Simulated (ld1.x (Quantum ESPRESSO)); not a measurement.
actinium PAW: all-electron and pseudo phase curves

ld1.x (Quantum ESPRESSO) 7.5 input, shortened:

```
&input
   title='Ac', zed=89., rel=2, dft='PBE', iswitch=3,
   config='[Rn] 5f0 6d1 7s1.75 7p0.25', rel_dist='average'
 /
 &inputp
   pseudotype=3, lpaw=.true., tm=.true., lloc=-1, rcloc=1.50,
   nlcc=.true., new_core_ps=.true., rcore=1.55,
   which_augfun='BG', rmatch_augfun=1.20
 /
8
6S  1  0   2.00   0.00  2.00  2.55  0.0
7S  2  0   1.75   0.00  2.00  2.55  0.0
6P  2  1   6.00   0.00  2.55  3.25  0.0
7P  3  1   0.25   0.00  2.55  3.25  0.0
5D  3  2  10.00   0.00  1.30  1.80  0.0
6D  4  2   1.00   0.00  1.30  1.80  0.0
5F  4  3   0.00   0.00  1.60  2.05  0.0
5F  4  3   0.00   0.65  1.60  2.05  0.0
 &test
   configts(1)='5d10 5f0 6s2 6p6 6d1 7s1.75 7p0.25'
 /
```

Open shells are filled in proportion to 2j + 1 (rel_dist='average').

The phase is arctan(r·u′/u) with u = r·R(r), unwrapped; energies in Ry, scanned from -8 to 5 Ry. A pole is an energy at which the radial function vanishes at the test radius. The pseudo phase is shifted by a multiple of π to meet the all-electron one at the reference energy, and phase errors are pseudo minus all-electron; the curves can meet again beyond the range given. Levels narrower than the energy grid can be missing from the lists of poles.

```tsv
channel	radius (bohr)	reference energy (Ry)	poles, all-electron	poles, pseudo	unbroken range about the reference energy with phases within 0.05 rad	phase error 1 Ry above the reference energy (rad)
s	3.55	-0.30	-2.96, 1.42	-2.96, 1.47	below 2.6	+0.002
p1/2	3.55	-0.13	-1.80, 2.26	-1.79	-0.3 to 0.0	+2.169
p3/2	3.55	-0.09	-1.23, 2.87	-1.22	-1.4 to 0.2	+1.153
d3/2	3.55	-0.20	0.42, 4.64	0.42, 4.20	below 1.8	-0.002
d5/2	3.55	-0.17	0.52, 4.80	0.52, 4.26	below 1.9	-0.002
f5/2	3.55	-0.03	0.09, 2.90	0.09, 2.90	below 4.8	-0.000
f7/2	3.55	-0.00	0.14, 2.95	0.14, 2.94	below 4.8	-0.000
```

The ghost test of this file was not conclusive.

Phases in the p1/2 channel:

```
E (Ry)  all-electron  pseudo
 -8.00         1.467   1.468
 -7.52         1.464   1.464
 -7.04         1.460   1.461
 -6.56         1.455   1.456
 -6.08         1.450   1.452
 -5.60         1.444   1.446
 -5.12         1.437   1.440
 -4.64         1.429   1.433
 -4.16         1.419   1.424
 -3.68         1.407   1.413
 -3.20         1.389   1.398
 -2.72         1.361   1.374
 -2.24         1.289   1.311
 -1.76        -1.621  -1.611
 -1.28        -1.786  -1.754
 -0.80        -1.874  -1.817
 -0.32        -2.033  -1.979
  0.16        -2.572  -2.095
  0.64        -4.012  -2.068
  1.12        -4.473  -2.292
  1.60        -4.617  -2.922
  2.08        -4.691  -3.842
  2.56        -4.744  -4.267
  3.04        -4.793  -4.441
  3.52        -4.850  -4.532
  4.00        -4.942  -4.587
  4.48        -5.174  -4.625
  4.96        -6.381  -4.654
```

The calculation behind this took 5.4 s (wall time) on one thread (processor not recorded).
